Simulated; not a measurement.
Pa4+, 87 electrons, occupied as [Rn] 5f1 (the NIST ground configuration). Method: non-relativistic Kohn-Sham, TPSS, spin-polarised, spherical densities, point nucleus; open shells are filled with parallel spins first (spin-orbit coupling, left out, can overturn this in heavy ions); meta-GGA in the generalised Kohn-Sham scheme; relativity is left out, which matters for an element this heavy; computed with a radial shooting solver on a logarithmic mesh with Libxc functionals.

Normalised radial functions P(r) = r R(r), r in bohr:

r,5d down,6p up
0.0007431,0.0000,0.0004
0.0009912,0.0000,0.0008
0.001333,0.0000,0.0013
0.001792,0.0001,0.0024
0.00239,0.0001,0.0041
0.003213,0.0003,0.0072
0.004319,0.0007,0.0123
0.005761,0.0017,0.0205
0.007746,0.0039,0.0337
0.01041,0.0087,0.0537
0.01389,0.0185,0.0807
0.01867,0.0390,0.1150
0.02511,0.0782,0.1487
0.03349,0.1446,0.1648
0.04502,0.2487,0.1380
0.06053,0.3769,0.0440
0.08073,0.4723,-0.1001
0.1085,0.4338,-0.2201
0.1459,0.1524,-0.1790
0.1946,-0.3098,0.0570
0.2617,-0.6699,0.3033
0.3518,-0.5076,0.2272
0.4692,0.1954,-0.1787
0.6309,0.9839,-0.4839
0.8482,1.2341,-0.2236
1.131,0.9027,0.4118
1.521,0.4139,0.8668
2.045,0.1172,0.7887
2.727,0.0190,0.4177
3.667,0.0013,0.1236
4.93,0.0000,0.0181

5d down: eigenvalue -137.62 eV, 2 radial nodes at r = 0.162, 0.438 bohr, <r> = 0.896 bohr, 90 % of the charge inside 1.30 bohr. 6p up: eigenvalue -55.522 eV, 4 radial nodes at r = 0.0665, 0.184, 0.419, 0.945 bohr, <r> = 1.82 bohr, 90 % of the charge inside 2.58 bohr.

Timing: the calculation behind this took 0.32 s of wall time on one thread (processor not recorded).
